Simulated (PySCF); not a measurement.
Excited states of Rn (radon, neutral)

Ground state [Rn], ¹S. Computed with PySCF 2.14 in aug-cc-pVDZ-PP with one added diffuse shell each of s, p, d type with ECP60MDF (6s5p4d, 41 functions), with scalar relativity through the core potential. Vertical excitation energies in eV without spin-orbit coupling; excited terms of each kind are numbered among those the solver found. Frozen: 5s2 5p6.

| term | leading excitation | EOM-EE-CCSD |
| --- | --- | --- |
| 1 3P° | 6p → s | 7.551 |
| 1 1P° | 6p → s | 7.862 |
| 1 3S | 6p → p | 8.892 |
| 1 3D | 6p → p | 9.146 |
| 1 1D | 6p → p | 9.197 |
| 1 3P | 6p → p | 9.279 |
| 1 1P | 6p → p | 9.282 |
| 1 1S | 6p → p | 9.360 |
| 2 3P° | 6p → d | 9.660 |
| 1 3F° | 6p → d | 9.992 |
| 1 1F° | 6p → d | 10.298 |
| 1 1D° | 6p → d | 10.458 |
| 2 3S | 6p → p | 10.664 |
| 2 1D | 6p → p | 10.985 |

The spin-orbit splitting of the hole, absent here, rivals or exceeds the spacing of these terms, so the LS terms are model states.

The solver can miss terms. Rydberg members are limited by the diffuse functions of the basis.
